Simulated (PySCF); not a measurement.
Members of one series of related molecules.

All values: PBE0/pcSseg-1 (PySCF) at GFN2-xTB geometries, gas phase, one conformer each.

(1) Rank by HOMO–LUMO gap, lowest first.
A. `n1(nc(C(C)C)cc1)C=C`
B. `C=CCn1ccc(C#N)n1`
C. `C[SiH](C)n1ccc(C#N)n1`
D. `C=CN1C=CC(C#N)=N1`

(2) Rank by dipole moment, lowest first.
A. `[CH2:1]=[CH:2][n:3]1[cH:4][cH:5][c:6]([C:7]#[N:8])[n:9]1` with C1–C2–N3–C4 180°
B. `[CH2:1]=[CH:2][n:3]1[cH:4][cH:5][c:6]([CH:7]([CH3:8])[CH3:9])[n:10]1` with C1–C2–N3–C4 180°, C5–C6–C7–C8 -61°
C. `[CH2:1]=[CH:2][CH2:3][n:4]1[cH:5][cH:6][c:7]([C:8]#[N:9])[n:10]1` with C1–C2–C3–N4 -124°, C2–C3–N4–C5 84°
D. `[CH3:1][SiH:2]([CH3:3])[n:4]1[cH:5][cH:6][c:7]([C:8]#[N:9])[n:10]1` with C1–Si2–N4–C5 -120°

Results:

(1) D (5.76 eV), A (5.99 eV), B (6.81 eV), C (6.93 eV).

(2) B (1.69 D), A (6.18 D), D (6.40 D), C (6.87 D).

All values together:

```csv
SMILES,change,formula,μ (D),HOMO (eV),LUMO (eV),lowest IAO charge (e),highest IAO charge (e),lowest Hirshfeld charge (e),highest Hirshfeld charge (e)
C=Cn1ccc(C#N)n1,parent,C6H5N3,6.18,-7.38,-1.62,-0.317 (C),+0.182 (H),-0.207 (N),+0.078 (C)
CCCn1ccc(C#N)n1,vinyl replaced by nPr,C7H9N3,6.92,-7.68,-0.77,-0.423 (C),+0.178 (H),-0.216 (N),+0.075 (C)
CC(C)(C)n1ccc(C#N)n1,vinyl replaced by tBu,C8H11N3,7.02,-7.57,-0.63,-0.421 (C),+0.177 (H),-0.220 (N),+0.080 (C)
C[SiH](C)n1ccc(C#N)n1,vinyl replaced by SiHMe2,C6H9N3Si,6.40,-7.80,-0.86,-0.727 (C),+1.050 (Si),-0.215 (N),+0.438 (Si)
C=Cn1ccc(C(C)C)n1,CN replaced by iPr,C8H12N2,1.69,-6.50,-0.51,-0.414 (C),+0.175 (H),-0.134 (N),+0.064 (H)
C=CCn1ccc(C#N)n1,vinyl replaced by allyl,C7H7N3,6.87,-7.71,-0.90,-0.308 (C),+0.183 (H),-0.215 (N),+0.075 (C)
CCCCn1ccc(C#N)n1,vinyl replaced by nBu,C8H11N3,6.90,-7.67,-0.77,-0.415 (C),+0.178 (H),-0.216 (N),+0.075 (C)
```

Conformers: `[CH2:1]=[CH:2][n:3]1[cH:4][cH:5][c:6]([C:7]#[N:8])[n:9]1` with C1–C2–N3–C4 180°; `[CH3:1][CH2:2][CH2:3][n:4]1[cH:5][cH:6][c:7]([C:8]#[N:9])[n:10]1` with C1–C2–C3–N4 -65°, C2–C3–N4–C5 94°; `[CH3:1][SiH:2]([CH3:3])[n:4]1[cH:5][cH:6][c:7]([C:8]#[N:9])[n:10]1` with C1–Si2–N4–C5 -120°; `[CH2:1]=[CH:2][n:3]1[cH:4][cH:5][c:6]([CH:7]([CH3:8])[CH3:9])[n:10]1` with C1–C2–N3–C4 180°, C5–C6–C7–C8 -61°; `[CH2:1]=[CH:2][CH2:3][n:4]1[cH:5][cH:6][c:7]([C:8]#[N:9])[n:10]1` with C1–C2–C3–N4 -124°, C2–C3–N4–C5 84°; `[CH3:1][CH2:2][CH2:3][CH2:4][n:5]1[cH:6][cH:7][c:8]([C:9]#[N:10])[n:11]1` with C1–C2–C3–C4 -179°, C2–C3–C4–N5 -65°, C3–C4–N5–C6 101°.

Give the shifts from the parent, `C=Cn1ccc(C#N)n1`.

```tsv
SMILES	change in μ (D)	change in HOMO (eV)	change in LUMO (eV)
CCCn1ccc(C#N)n1	+0.74	-0.30	+0.85
CC(C)(C)n1ccc(C#N)n1	+0.84	-0.19	+0.99
C[SiH](C)n1ccc(C#N)n1	+0.22	-0.42	+0.76
C=Cn1ccc(C(C)C)n1	-4.49	+0.88	+1.11
C=CCn1ccc(C#N)n1	+0.69	-0.33	+0.72
CCCCn1ccc(C#N)n1	+0.72	-0.29	+0.85
```

Run times: 7 timed runs behind this (PBE0/pcSseg-1 NMR shielding; inputs of 14 to 22 atoms) took 29 s to 3.4 min of wall time each (median 2.2 min), on one thread of Arm Neoverse V1 (where recorded). Some hosts were shared with other jobs, which can slow a run.
